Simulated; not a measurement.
Consider the redistribution: `O[CH2][InH][Br]` + `CBC` → `[Br][InH2]` + `CBCCO`.

Computed with an electronic-structure code on PBE0-D4/def2-TZVP structures; ΔE is electronic, products minus reactants. CCSD(T)/CBS adds triple-zeta CCSD(T) − MP2 to the extrapolated MP2 energy (def2 sets, frozen cores). Functionals use def2-TZVPP. Elements past krypton have def2 core potentials. For Br, In outer-core shells are correlated without core-valence functions, which leaves a few kJ/mol of doubt a bond. Scalar relativity is left out up to krypton. Each species was taken in one conformer, which may not be the lowest.

CCSD(T)/CBS gives +14.1 kJ/mol.

Problem. Another level gave +8.0 kJ/mol. Which?
A. PBE-QIDH/def2-TZVPP
B. B2PLYP/def2-TZVPP
C. PBE-D4/def2-TZVPP
D. LC-ωPBE/def2-TZVPP

Solution. A. PBE-QIDH 8.0, LC-ωPBE 2.6, PBE-D4 20.7, B2PLYP 14.3 kJ/mol.

Largest T1 diagnostic among the species: 0.012.

From BLYP to BHLYP (50 % exact exchange), in def2-TZVPP and without D4, ΔE moves by −19.6 kJ/mol. At CCSD(T), def2-SVP lies −19.8 kJ/mol from the extrapolated value and def2-TZVPP −4.6 kJ/mol. Leaving LDA and LC-ωPBE aside and taking each functional with its dispersion term where it has one, the values, not all of them listed here, spread over 19.4 kJ/mol, from ωB97X-V to BLYP-D4. LDA lies −6.8 kJ/mol from PBE without D4.

CCSD(T)/CBS has its own doubt, a few kJ/mol and more with outer-core shells, so smaller differences from it don't rank the levels.

Wall times of runs on species here (4 to 14 atoms): BLYP-D4/def2-TZVPP single point (4 runs), 1.1 to 2.4 s each; PBE0-D4/def2-TZVP vibrational analysis (4 runs), 12 s to 3.1 min each. They ran on 2 to 4 threads of various AMD EPYC, Arm Neoverse and Intel Xeon processors (where recorded). Some hosts were shared, so the times are rough. The program was a development build.
